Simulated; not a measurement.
The xenon ion Xe2+, configuration [Kr] 4d10 5s2 5p4. All-electron calculation, Dirac Kohn-Sham, LDA (Slater exchange, VWN5 correlation), spin-unpolarised, spherical densities, point nucleus; open shells fill j = l - 1/2 first. Program: a radial shooting solver on a logarithmic mesh with Libxc functionals.

Unscreened Slater integrals over Kohn-Sham orbitals (hartree). Large and small components are both included.

integral,value
"F0(5p3/2,5p3/2)",0.42573
"F2(5p3/2,5p3/2)",0.22997
"F0(5p3/2,5p1/2)",0.43385
"G2(5p3/2,5p1/2)",0.23317
"F0(5p3/2,5s1/2)",0.45901
"G1(5p3/2,5s1/2)",0.30218
"F0(5p3/2,4d5/2)",0.53243
"F2(5p3/2,4d5/2)",0.14895
"G1(5p3/2,4d5/2)",0.045054
"G3(5p3/2,4d5/2)",0.042585
"F0(5p1/2,5p1/2)",0.44262
"F0(5p1/2,5s1/2)",0.46995
"G1(5p1/2,5s1/2)",0.31868
"F0(5p1/2,4d5/2)",0.55120
"G3(5p1/2,4d5/2)",0.048117
"F0(5s1/2,5s1/2)",0.50452
"F0(5s1/2,4d5/2)",0.61574
"G2(5s1/2,4d5/2)",0.075538
"F0(4d5/2,4d5/2)",1.0250
"F2(4d5/2,4d5/2)",0.51893
"F4(4d5/2,4d5/2)",0.34485

Timing: the calculation behind this took 0.15 s (wall time) on one thread of Intel Xeon Platinum 8375C. The host was shared with other jobs, which can slow a run.
